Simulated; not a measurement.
Reaction (redistribution): `N[SiH2]N[SiH](N)F` + `[CH3][AlH2]` → `N[SiH2]F` + `N[SiH2]N[CH2][AlH2]`

Program: an electronic-structure code. Geometries: PBE0-D4/def2-TZVP. ΔE: electronic, gas phase. CCSD(T)/CBS adds triple-zeta CCSD(T) − MP2 to the extrapolated MP2 energy (def2 sets, frozen cores). This one scheme is used for every species. DFT in def2-TZVPP. B3LYP here is the variant with VWN-RPA as its local correlation; programs differ in this. Each species was taken in one conformer, which may not be the lowest.

`N[SiH2]N[SiH](N)F`:

Cartesian coordinates in Å:
```
N -0.490 -1.891 0.363
Si 0.882 -0.949 0.826
N 1.124 0.327 -0.309
Si 0.045 1.575 -0.762
N -1.511 1.025 -0.403
F 0.279 2.945 0.035
H -0.446 -2.450 -0.477
H -0.989 -2.384 1.088
H 2.174 -1.691 0.843
H 0.557 -0.485 2.198
H 2.037 0.350 -0.739
H 0.327 1.960 -2.165
H -1.688 0.044 -0.252
H -2.301 1.624 -0.247
```

`[CH3][AlH2]`:

Cartesian coordinates in Å:
```
C -0.542 -0.078 -0.708
Al 0.657 0.113 0.818
H -0.027 -0.433 -1.605
H -1.317 -0.819 -0.475
H -1.063 0.852 -0.951
H 1.954 -0.796 0.949
H 0.337 1.161 1.972
```

`N[SiH2]F`:

Cartesian coordinates in Å:
```
N 0.722 -0.230 -0.723
Si -0.369 0.107 0.530
F -1.787 0.681 0.046
H 0.642 -1.057 -1.291
H 1.237 0.497 -1.191
H 0.220 1.157 1.389
H -0.666 -1.156 1.240
```

`N[SiH2]N[CH2][AlH2]`:

```xyz
14

N    -0.456    1.936    1.923
Si    0.681    0.886    1.194
N    -0.048    0.185   -0.189
C     0.406   -1.044   -0.820
Al   -0.817   -1.756   -2.179
H    -0.152    2.784    2.371
H    -1.327    1.601    2.301
H     1.134   -0.290    1.996
H     1.876    1.754    0.963
H    -0.621    0.780   -0.765
H     1.412   -0.957   -1.270
H     0.523   -1.829   -0.057
H    -2.050   -0.864   -2.644
H    -0.561   -3.186   -2.823
```

```tsv
level	ΔE (kJ/mol)
r2SCAN-D4	190.8
B3LYP-D4	184.0
ωB97X-V	181.5
r2SCAN	189.6
SCS-MP2/def2-TZVPP	185.1
CCSD(T)/def2-TZVPP	186.6
HF/def2-QZVPP	182.7
CCSD/CBS(def2)	186.7
```

Q: What does CCSD(T)/CBS give? (Estimate.)

A: The calculation gave: +187.2 kJ/mol. The listed levels differ from it by 3.6, -3.2, -5.7, 2.4, -2.1, -0.6, -4.5, -0.5 kJ/mol.

Largest T1 diagnostic among the species: 0.011.

From PBE to PBE0 (25 % exact exchange), in def2-TZVPP and without D4, ΔE moves by +6.2 kJ/mol. The D4 term adds +7.4 kJ/mol with B3LYP and +4.1 kJ/mol with PBE0; it sums over pairs of atoms, weighted by their polarisabilities, and B3LYP, whose exchange is more repulsive, gets the larger term. In def2-TZVPP, CCSD(T) changes the Hartree–Fock value by +3.6 kJ/mol (the triples alone add +0.5 kJ/mol) and MP2 changes it by +8.1 kJ/mol.

CCSD(T)/CBS has its own doubt, a few kJ/mol and more with outer-core shells, so smaller differences from it don't rank the levels.

Wall times of runs on species here (7 to 14 atoms): PBE0-D4/def2-TZVPP single point (4 runs), 1.2 to 3.4 s each on 2 to 4 threads, plus one NVIDIA H100 GPU for one of the runs; r2SCAN-D4/def2-TZVPP single point (4 runs), 2.3 to 4.5 s each on 2 to 4 threads, plus one NVIDIA H100 GPU for one of the runs; wB97X-V/def2-TZVPP single point (4 runs), 2.3 to 7.5 s each on 2 to 4 threads, plus one NVIDIA H100 GPU for one of the runs; CCSD(T)/def2-TZVPP single point (4 runs), 4.3 s to 5.9 min each on 2 to 4 threads, plus one NVIDIA H100 GPU for one of the runs; PBE0-D4/def2-TZVP relaxation (4 runs), 4.3 to 47 s each on 2 to 4 threads, plus one NVIDIA H100 GPU for one of the runs; CCSD(T)/def2-QZVPP single point, 6.2 min on 2 threads. They ran on AMD EPYC 7R13 or Intel Xeon Platinum 8375C (where recorded). Some hosts and some GPUs were shared with other jobs. The program was a development build.
